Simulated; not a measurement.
Ir IV, configuration [Xe] 4f14 5d6 (the NIST ground configuration).

All-electron calculation, Dirac Kohn-Sham, LDA (Slater exchange, Perdew-Wang correlation), spin-unpolarised, spherical densities, finite nucleus; open shells fill j = l - 1/2 first; Fermi nuclear charge, rms radius 5.4032 fm. Program: a radial shooting solver on a logarithmic mesh with Libxc functionals.

Energy parts (hartree):
total: -17842.3817
kinetic: 20315.5127
electron-nucleus: -44693.3485
Hartree: 6873.1816
exchange-correlation: -337.7274

Orbitals (lengths in bohr, moments of r in powers of bohr):
[
 {"orbital": "1s1/2", "occ.": "2", "eigenvalue (hartree)": "-2791.207", "<r>": "0.01745", "small-component weight": "8.49e-02"},
 {"orbital": "2s1/2", "occ.": "2", "eigenvalue (hartree)": "-488.9543", "<r>": "0.07301", "small-component weight": "1.94e-02"},
 {"orbital": "2p1/2", "occ.": "2", "eigenvalue (hartree)": "-468.7233", "<r>": "0.06019", "small-component weight": "1.95e-02"},
 {"orbital": "2p3/2", "occ.": "4", "eigenvalue (hartree)": "-408.9791", "<r>": "0.06850", "small-component weight": "1.74e-02"},
 {"orbital": "3s1/2", "occ.": "2", "eigenvalue (hartree)": "-115.2251", "<r>": "0.1901", "small-component weight": "6.43e-03"},
 {"orbital": "3p1/2", "occ.": "2", "eigenvalue (hartree)": "-106.1058", "<r>": "0.1802", "small-component weight": "6.38e-03"},
 {"orbital": "3p3/2", "occ.": "4", "eigenvalue (hartree)": "-93.02769", "<r>": "0.1955", "small-component weight": "5.79e-03"},
 {"orbital": "3d3/2", "occ.": "4", "eigenvalue (hartree)": "-77.68794", "<r>": "0.1705", "small-component weight": "5.68e-03"},
 {"orbital": "3d5/2", "occ.": "6", "eigenvalue (hartree)": "-74.85904", "<r>": "0.1752", "small-component weight": "5.51e-03"},
 {"orbital": "4s1/2", "occ.": "2", "eigenvalue (hartree)": "-25.46255", "<r>": "0.4235", "small-component weight": "2.16e-03"},
 {"orbital": "4p1/2", "occ.": "2", "eigenvalue (hartree)": "-21.60963", "<r>": "0.4268", "small-component weight": "2.07e-03"},
 {"orbital": "4p3/2", "occ.": "4", "eigenvalue (hartree)": "-18.50724", "<r>": "0.4608", "small-component weight": "1.84e-03"},
 {"orbital": "4d3/2", "occ.": "4", "eigenvalue (hartree)": "-12.16447", "<r>": "0.4721", "small-component weight": "1.64e-03"},
 {"orbital": "4d5/2", "occ.": "6", "eigenvalue (hartree)": "-11.58843", "<r>": "0.4834", "small-component weight": "1.58e-03"},
 {"orbital": "4f5/2", "occ.": "6", "eigenvalue (hartree)": "-3.51098", "<r>": "0.5310", "small-component weight": "1.20e-03"},
 {"orbital": "4f7/2", "occ.": "8", "eigenvalue (hartree)": "-3.39611", "<r>": "0.5387", "small-component weight": "1.17e-03"},
 {"orbital": "5s1/2", "occ.": "2", "eigenvalue (hartree)": "-4.75024", "<r>": "0.9760", "small-component weight": "5.25e-04"},
 {"orbital": "5p1/2", "occ.": "2", "eigenvalue (hartree)": "-3.53013", "<r>": "1.059", "small-component weight": "4.46e-04"},
 {"orbital": "5p3/2", "occ.": "4", "eigenvalue (hartree)": "-3.02001", "<r>": "1.155", "small-component weight": "3.80e-04"},
 {"orbital": "5d3/2", "occ.": "4", "eigenvalue (hartree)": "-1.38998", "<r>": "1.524", "small-component weight": "2.17e-04"},
 {"orbital": "5d5/2", "occ.": "2", "eigenvalue (hartree)": "-1.33660", "<r>": "1.570", "small-component weight": "2.04e-04"}
]

The highest occupied level is 5d5/2 at -36.371 eV. The density falls to 0.001 e/bohr^3 at r = 3.36 bohr. For comparison, the ionisation energy in NIST's Atomic Spectra Database is 40 eV (theoretical). In exact Kohn-Sham theory the highest level is minus the ionisation energy, but local and semilocal functionals leave it too shallow, through self-interaction and a potential that decays too fast; potentials with the right tail come closer. The electron density at the nucleus is 1.813e+06 e/bohr^3.

Beside tabulated values, note that spin-unpolarised runs miss the spin-polarisation part of the exchange energy of open shells.

Timing: the run behind this took 0.21 s (wall time) on one thread (processor not recorded).
